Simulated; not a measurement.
Results of a calculation; reference values are marked as such.
At41+, configuration [Kr] 4d8. Level of theory: scalar-relativistic Kohn-Sham, exchange-only LDA, spin-polarised, spherical densities, point nucleus; open shells are filled with parallel spins first (spin-orbit coupling, left out, can overturn this in heavy ions) (a radial shooting solver on a logarithmic mesh with Libxc functionals).

Normalised radial functions P(r) = r R(r), r in bohr:

r,4s up,4s down,4d down
0.001547,0.3347,0.3347,0.0001
0.001745,0.3601,0.3600,0.0002
0.001967,0.3863,0.3862,0.0003
0.002218,0.4131,0.4130,0.0004
0.002501,0.4400,0.4399,0.0005
0.00282,0.4666,0.4665,0.0007
0.003179,0.4923,0.4922,0.0010
0.003585,0.5164,0.5163,0.0013
0.004042,0.5379,0.5378,0.0019
0.004557,0.5558,0.5557,0.0026
0.005138,0.5687,0.5686,0.0035
0.005793,0.5751,0.5749,0.0048
0.006531,0.5733,0.5731,0.0066
0.007364,0.5614,0.5612,0.0090
0.008303,0.5374,0.5373,0.0124
0.009362,0.4992,0.4991,0.0169
0.01056,0.4449,0.4448,0.0229
0.0119,0.3728,0.3727,0.0311
0.01342,0.2817,0.2816,0.0419
0.01513,0.1711,0.1711,0.0564
0.01706,0.0420,0.0420,0.0754
0.01923,-0.1032,-0.1032,0.1002
0.02169,-0.2600,-0.2599,0.1323
0.02445,-0.4213,-0.4212,0.1732
0.02757,-0.5773,-0.5772,0.2248
0.03108,-0.7156,-0.7154,0.2887
0.03505,-0.8211,-0.8209,0.3665
0.03951,-0.8773,-0.8771,0.4589
0.04455,-0.8682,-0.8679,0.5659
0.05023,-0.7800,-0.7797,0.6856
0.05664,-0.6049,-0.6046,0.8138
0.06386,-0.3444,-0.3441,0.9431
0.072,-0.0126,-0.0124,1.0628
0.08118,0.3613,0.3614,1.1581
0.09153,0.7329,0.7330,1.2108
0.1032,1.0462,1.0461,1.2010
0.1164,1.2402,1.2400,1.1090
0.1312,1.2608,1.2603,0.9195
0.1479,1.0734,1.0727,0.6259
0.1668,0.6764,0.6755,0.2351
0.188,0.1091,0.1079,-0.2293
0.212,-0.5496,-0.5508,-0.7260
0.239,-1.1928,-1.1938,-1.1997
0.2695,-1.7097,-1.7101,-1.5897
0.3039,-2.0127,-2.0124,-1.8420
0.3426,-2.0625,-2.0619,-1.9228
0.3863,-1.8791,-1.8785,-1.8287
0.4356,-1.5325,-1.5324,-1.5890
0.4911,-1.1185,-1.1189,-1.2589
0.5537,-0.7270,-0.7277,-0.9042
0.6243,-0.4172,-0.4181,-0.5840
0.7039,-0.2091,-0.2098,-0.3356
0.7936,-0.0903,-0.0907,-0.1694
0.8948,-0.0330,-0.0333,-0.0741
1.009,-0.0101,-0.0101,-0.0275
1.138,-0.0025,-0.0025,-0.0086

4s up: eigenvalue -2603.4 eV, 3 radial nodes at r = 0.0177, 0.0723, 0.192 bohr, <r> = 0.339 bohr, 90 % of the charge inside 0.480 bohr. 4s down: eigenvalue -2597.9 eV, 3 radial nodes at r = 0.0177, 0.0723, 0.192 bohr, <r> = 0.339 bohr, 90 % of the charge inside 0.481 bohr. 4d down: eigenvalue -2055.2 eV, 1 radial node at r = 0.178 bohr, <r> = 0.354 bohr, 90 % of the charge inside 0.517 bohr.

Cost: the run behind this needed 0.2 s (wall time) on one thread (processor not recorded).
